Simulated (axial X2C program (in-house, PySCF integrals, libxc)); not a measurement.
**Estimating the spin–orbit splitting of the π levels of RfS**

All values were computed with an in-house relativistic program for diatomic molecules. Spin-free means the one-electron spin-free X2C Hamiltonian; two-component (2c) means X2C with spin–orbit coupling and atomic mean-field two-electron Coulomb and Gaunt terms, so the difference of the two also holds small scalar two-electron terms. Basis: Rf dyall-cv3z [15s16p12d9f4g], S dyall-av3z [9s8p3d2f] (cores contracted in-house); Gaussian nuclei, density fitting, unrestricted open shells. Masses: Rf 267 u (mass number), S 31.972 u.

Hartree–Fock at 2.222 Å, closed shell. Valence p splittings ε(p3/2) − ε(p1/2) of spherical Dirac–Hartree–Fock atoms with fractionally filled p shells: S 3p 0.090 eV.

```
filled π level (eV), spin-free  S p share  Rf p share
                         -9.32       0.65        0.04
```

**Question.** In first order a p shell splits by 3ζ/2 and a π orbital by ζ. Estimate the splitting of each π level from the shares.

**Answer.** level -9.32 eV: (2/3) × (0.65 × 0.090) = 0.04 eV.

The two-component Hartree–Fock calculation gives:

| ε(ω = 1/2) (eV) | σ share of it | ε(ω = 3/2) (eV) | splitting (eV) | estimate (eV) |
| --- | --- | --- | --- | --- |
| -9.457 | 0.02 | -9.305 | 0.15 | 0.04 |

The estimate leaves out the mixing of π1/2 with σ1/2 levels, which pushes the ω = 1/2 spinor up or down, the d and f parts of the orbital, small shares of the strongly split outer-core p shell of a metal, the Gaunt term (absent from the atomic values), and the change of the atomic p orbitals with charge; Löwdin shares depend on the basis.

Time and hardware: 3 timed runs behind this (inputs of 2 atoms) took 7.5 s to 1.9 min of wall time each, on 2 threads of Intel Xeon Platinum 8375C (Ice Lake). The hosts were shared with other jobs, which can slow a run.
